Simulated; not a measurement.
Consider the substitution at a C–C bond: `CCc1cccc(C(=O)O)c1` + HBr → `O=C(O)c1cccc(Br)c1` + `CC`.

Calculated with an electronic-structure code (gas phase, PBE0-D4/def2-TZVP geometries, no zero-point term in ΔE). CBS: MP2 limit from def2 TZ/QZ plus the TZ coupled-cluster correction, frozen cores. This one scheme is used for every species. DFT in def2-TZVPP. HSE06 is defined as in plane-wave codes. For Br outer-core shells are correlated without core-valence functions, which leaves a few kJ/mol of doubt a bond. Scalar relativity is left out up to krypton. Each species was taken in one conformer, which may not be the lowest.

`CCc1cccc(C(=O)O)c1`:

```xyz
21

C    -0.074   -0.742   -2.866
C     1.002   -0.149   -1.962
C     0.441    0.343   -0.660
C    -0.023    1.649   -0.528
C    -0.584    2.096    0.659
C    -0.690    1.241    1.741
C    -0.229   -0.067    1.626
C    -0.356   -0.951    2.806
O    -0.833   -0.624    3.862
O     0.119   -2.192    2.592
C     0.332   -0.508    0.433
H     0.354   -1.094   -3.807
H    -0.569   -1.586   -2.380
H    -0.841    0.001   -3.099
H     1.770   -0.903   -1.765
H     1.500    0.677   -2.479
H     0.060    2.327   -1.372
H    -0.935    3.118    0.740
H    -1.120    1.563    2.681
H    -0.016   -2.674    3.419
H     0.691   -1.528    0.360
```

HBr:

```xyz
2

Br    0.399    0.586    0.042
H    -0.399   -0.586   -0.042
```

`O=C(O)c1cccc(Br)c1`:

```xyz
15

O     2.789    0.969   -0.232
C     1.978    0.216   -0.702
O     2.255   -0.584   -1.745
C     0.588    0.062   -0.211
C    -0.310   -0.826   -0.793
C    -1.597   -0.925   -0.290
C    -1.993   -0.147    0.787
C    -1.085    0.734    1.357
Br   -1.621    1.794    2.822
C     0.202    0.848    0.870
H     3.176   -0.406   -1.984
H     0.002   -1.431   -1.633
H    -2.303   -1.614   -0.737
H    -2.997   -0.221    1.183
H     0.917    1.532    1.308
```

`CC`:

Z-matrix (Å, degrees):
```
C
C 1 1.519
H 1 1.093 2 111.4
H 1 1.093 2 111.4 3 120.0
H 1 1.093 2 111.4 3 -120.0
H 2 1.093 1 111.4 3 180.0
H 2 1.093 1 111.4 3 -60.0
H 2 1.093 1 111.4 3 60.0
```

| level | ΔE (kcal/mol) | difference from CCSD(T)/CBS |
| --- | --- | --- |
| PBE0-D4 | 5.6 | -0.6 |
| HSE06-D4 | 5.5 | -0.7 |
| CAM-B3LYP-D4 | 6.2 | 0.0 |
| PBE | 3.6 | -2.6 |
| HSE06 | 4.9 | -1.3 |
| CCSD/def2-SVP | 9.5 | 3.3 |
| HF/def2-TZVPP | 6.2 | 0.0 |
| CCSD(T)/def2-TZVPP | 5.8 | -0.4 |
| MP2/def2-QZVPP | 5.3 | -0.9 |
| CCSD/CBS(def2) | 6.5 | 0.3 |
| CCSD(T)/CBS | 6.2 | 0 |

Largest T1 diagnostic among the species: 0.013.

From r2SCAN to r2SCAN0 (25 % exact exchange), in def2-TZVPP and without D4, ΔE moves by +0.9 kcal/mol. Leaving LDA and LC-ωPBE aside and taking each functional with its dispersion term where it has one, the values, not all of them listed here, spread over 2.2 kcal/mol, from BLYP-D4 to CAM-B3LYP-D4. LDA lies +2.9 kcal/mol from PBE without D4. The D4 term adds +1.0 kcal/mol with B3LYP and +0.7 kcal/mol with PBE0; it sums over pairs of atoms, weighted by their polarisabilities, and B3LYP, whose exchange is more repulsive, gets the larger term.

B3LYP here is the variant with VWN-RPA as its local correlation; programs differ in this.

CCSD(T)/CBS has its own doubt, a few kJ/mol and more with outer-core shells, so smaller differences from it don't rank the levels.

Wall-clock times of runs on species here (2 to 21 atoms): PBE0-D4/def2-TZVPP single point (4 runs), 0.5 to 10 s each on 2 to 5 threads, plus one NVIDIA H100 GPU for 2 of the runs; BLYP-D4/def2-TZVPP single point (4 runs), 0.44 to 7.5 s each on 2 to 5 threads, plus one NVIDIA H100 GPU for 2 of the runs; B3LYP-D4/def2-TZVPP single point (4 runs), 0.55 to 9.5 s each on 2 to 5 threads, plus one NVIDIA H100 GPU for 2 of the runs; PBE0-D4/def2-TZVP relaxation (4 runs), 2.5 to 34 s each on 2 to 5 threads, plus one NVIDIA H100 GPU for 2 of the runs; CCSD(T)/def2-TZVPP single point (4 runs), 0.89 to 51 s each on 2 to 5 threads, plus one NVIDIA H100 GPU for 2 of the runs; CCSD(T)/def2-QZVPP single point (2 runs), 6.5 s to 4.8 min each on 2 threads. The processor was AMD EPYC 7R13 (where recorded). Some hosts and some GPUs were shared, so the times are rough. The program was a development build.
